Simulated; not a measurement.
Program: an electronic-structure code. Geometries: PBE0-D4/def2-TZVP. ΔE: electronic, gas phase. CCSD(T)/CBS is the MP2 limit (def2-TZVPP, def2-QZVPP) plus CCSD(T) − MP2 in def2-TZVPP, frozen cores. Functionals use def2-TZVPP. B3LYP here is the variant with VWN-RPA as its local correlation; programs differ in this. One conformer a species, not always the lowest.

Reaction (ligand exchange at the Si–N bond): `CN([SiH3])[SiH2]O` + `O[SiH]1C=C1` → `O[SiH2]O[SiH]1C=C1` + `CN[SiH3]`

`CN([SiH3])[SiH2]O`:

Cartesian coordinates in Å:
```
C -0.454 0.846 -1.239
N 0.191 0.030 -0.214
Si 0.738 -1.532 -0.721
Si 0.187 0.566 1.419
O -1.156 0.193 2.298
H -0.550 1.882 -0.901
H -1.456 0.481 -1.493
H 0.139 0.861 -2.159
H 1.712 -1.386 -1.838
H 1.374 -2.205 0.437
H -0.387 -2.369 -1.227
H 1.290 -0.110 2.133
H 0.329 2.047 1.366
H -1.956 0.696 2.138
```

`O[SiH]1C=C1`:

```xyz
8

O     1.969    0.202   -0.262
Si    0.392   -0.009   -0.658
C    -1.000    0.591    0.295
C    -0.849   -0.744    0.403
H     2.174    0.300    0.670
H     0.400   -0.126   -2.126
H    -1.702    1.297    0.727
H    -1.384   -1.511    0.953
```

`O[SiH2]O[SiH]1C=C1`:

```xyz
12

O    -2.715   -0.982   -0.088
Si   -1.329   -1.506    0.610
O    -0.121   -0.419    0.460
Si    1.004    0.217   -0.534
C     2.209    1.404    0.038
C     1.249    1.978   -0.709
H    -3.180   -0.251    0.321
H    -0.986   -2.755   -0.104
H    -1.515   -1.717    2.066
H     1.266   -0.751   -1.618
H     3.075    1.784    0.568
H     1.044    2.999   -1.010
```

`CN[SiH3]`:

Cartesian coordinates in Å:
```
C 0.107 -0.960 1.010
N 0.137 -0.524 -0.370
Si -0.079 1.112 -0.838
H 0.681 -1.882 1.140
H 0.574 -0.201 1.643
H -0.906 -1.133 1.398
H -0.140 -1.238 -1.025
H 0.919 1.948 -0.118
H -1.424 1.692 -0.533
H 0.130 1.184 -2.308
```

Q: Is it downhill or uphill in electronic energy at CCSD(T)/CBS, and by how much? (Best estimate.)

A: Computed: Downhill: ΔE = -48.3 kJ/mol.

Q: What do these levels give: r2SCAN-D4, PBE0-D4, ωB97X-V, ωB97M-V, PBE, r2SCAN, PBE0, B3LYP, MP2/def2-TZVPP, SCS-MP2/def2-QZVPP, HF/CBS(def2), CCSD/CBS(def2)? (Best estimate.)

A: Computed: r2SCAN-D4 -49.9, PBE0-D4 -45.6, ωB97X-V -49.7, ωB97M-V -47.7, PBE -45.5, r2SCAN -50.8, PBE0 -49.1, B3LYP -58.2, MP2/def2-TZVPP -45.5, SCS-MP2/def2-QZVPP -51.4, HF/CBS(def2) -72.6, CCSD/CBS(def2) -52.3 kJ/mol.

Largest T1 diagnostic among the species: 0.012.

The D4 term adds +6.5 kJ/mol with B3LYP and +3.4 kJ/mol with PBE0; it sums over pairs of atoms, weighted by their polarisabilities, and B3LYP, whose exchange is more repulsive, gets the larger term. From PBE to PBE0 (25 % exact exchange), in def2-TZVPP and without D4, ΔE moves by −3.6 kJ/mol. In def2-TZVPP, CCSD(T) changes the Hartree–Fock value by +23.6 kJ/mol (the triples alone add +4.0 kJ/mol) and MP2 changes it by +25.6 kJ/mol.

Wall-clock times of runs on species here (8 to 14 atoms): PBE0-D4/def2-TZVPP single point (4 runs), 3.6 to 10 s each on 2 to 4 threads, plus one NVIDIA H100 GPU for one of the runs; wB97X-V/def2-TZVPP single point (4 runs), 9 to 12 s each on 2 to 4 threads, plus one NVIDIA H100 GPU for one of the runs; B97M-V/def2-TZVPP single point (2 runs), 10 to 11 s each on 2 threads; MP2/def2-QZVPP single point (4 runs), 13 to 35 s each on 2 to 4 threads, plus one NVIDIA H100 GPU for one of the runs; CCSD(T)/def2-TZVPP single point (4 runs), 11 s to 6 min each on 2 to 4 threads, plus one NVIDIA H100 GPU for one of the runs; PBE0-D4/def2-TZVP vibrational analysis (2 runs), 1.8 to 2.8 min each on 2 threads. They ran on AMD EPYC 7R13 or Arm Neoverse V1 (where recorded). Some hosts and some GPUs were shared with other jobs. The program was a development build.
